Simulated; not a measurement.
Radius at which the density falls to 0.001 e/bohr^3 (bohr) across the periodic table, neutral atoms in their NIST ground configurations, period by period with the f blocks last; some elements are not shown. All-electron calculation, scalar-relativistic Kohn-Sham, BLYP, spin-polarised, spherical densities, finite nucleus; open shells are filled with parallel spins first (spin-orbit coupling, left out, can overturn this in heavy ions); Fermi nuclear charge, rms radius of each element as measured or else 0.836 A^(1/3) + 0.57 fm. Program: a radial shooting solver on a logarithmic mesh with Libxc functionals.

Li 4.13  Be 4.13  B 3.90  C 3.65  N 3.43  O 3.29  F 3.14  Ne 2.99
Mg 4.51  Al 4.55  Si 4.43  P 4.24  S 4.09  Cl 3.93  Ar 3.76
K 4.44  Ca 5.05  Sc 4.95  Ti 4.84  V 4.73  Cr 4.41  Mn 4.55  Fe 4.47  Co 4.39  Ni 4.32  Cu 4.09  Zn 4.19  Ga 4.41  Ge 4.45  As 4.36  Se 4.29  Br 4.18  Kr 4.06
Rb 4.57  Sr 5.23  Zr 5.07  Nb 4.77  Mo 4.65  Tc 4.76  Ru 4.49  Rh 4.41  Pd 4.11  Ag 4.27  Cd 4.39  In 4.64  Sn 4.72  Sb 4.68  Te 4.63  I 4.54  Xe 4.44
Cs 4.78  Ba 5.48  Lu 5.05  Hf 4.98  Ta 4.88  W 4.79  Re 4.70  Os 4.62  Ir 4.54  Pt 4.36  Au 4.29  Hg 4.33  Tl 4.60  Pb 4.75  Bi 4.76  Po 4.74  At 4.68  Rn 4.59
Fr 4.93  Ra 5.49  Lr 5.26  Rf 4.98  Db 4.90  Sg 4.80  Bh 4.71  Hs 4.64
La 5.46  Ce 5.42  Pr 5.36  Nd 5.33  Pm 5.29  Sm 5.26  Eu 5.23  Gd 5.22  Tb 5.17  Dy 5.14  Ho 5.11  Er 5.08  Tm 5.05  Yb 5.03
Ac 5.53  Th 5.46  Pa 5.41  U 5.36  Np 5.31  Pu 5.22  Am 5.18  Cm 5.20  Bk 5.11  Cf 5.07  Es 5.04  Fm 5.00  Md 4.97  No 4.94

Time and hardware: 104 timed runs behind this needed 0.21 to 0.91 s of wall time each (median 0.36 s), on one thread (processor not recorded).
